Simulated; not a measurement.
All-electron atom: Po72+ in [Ne] 3s2.

All-electron calculation, scalar-relativistic Kohn-Sham, BLYP, spin-polarised, spherical densities, finite nucleus; Fermi nuclear charge, rms radius 5.5628 fm. Program: a radial shooting solver on a logarithmic mesh with Libxc functionals.

Energy parts (eV):
total: -418937.45
kinetic: 496805.57
electron-nucleus: -941190.33
Hartree: 30125.46
exchange-correlation: -4678.15

Orbitals (lengths in bohr, moments of r in powers of bohr; r(90%) holds 90 % of the orbital's charge):
1s: occ. 2; eigenvalue (eV) -99955.27; r(90%) 0.0285
2s: occ. 2; eigenvalue (eV) -23218.74; r(90%) 0.100
2p: occ. 6; eigenvalue (eV) -20795.59; r(90%) 0.0955
3s: occ. 2; eigenvalue (eV) -9521.261; r(90%) 0.226

The highest occupied level is 3s at -9521.3 eV. The density falls to 0.001 e/bohr^3 at r = 0.45 bohr.

Cost: the run behind this took 0.1 s of wall time on one thread (processor not recorded).
